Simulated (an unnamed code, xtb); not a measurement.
Species: NbO2F (charge 0, singlet). SMILES: [O]=[Nb](=[O])[F]

Atoms: Nb1, O2, O3, F4. Bonds: Nb1-O2, Nb1-O3, Nb1-F4.

Optimised bond lengths (Å) and angles (degrees) at several levels: GFN-FF with xtb; GFN1-xTB with xtb; GFN2-xTB with xtb; B3LYP-D3(BJ)/def2-TZVP with the unnamed code.

```tsv
coordinate	GFN-FF	GFN1-xTB	GFN2-xTB	B3LYP-D3(BJ)/def2-TZVP
Nb1-O2	1.740	1.683	1.718	…
Nb1-F4	1.833	1.778	1.891	…
O2-Nb1-O3	123.4	116.5	107.1	…
O2-Nb1-F4	118.3	121.7	103.7	…
```

Q: Fill in the missing entries.

A: 
- Nb1-O2, B3LYP-D3(BJ)/def2-TZVP: 1.718
- Nb1-F4, B3LYP-D3(BJ)/def2-TZVP: 1.910
- O2-Nb1-O3, B3LYP-D3(BJ)/def2-TZVP: 107.5
- O2-Nb1-F4, B3LYP-D3(BJ)/def2-TZVP: 113.9
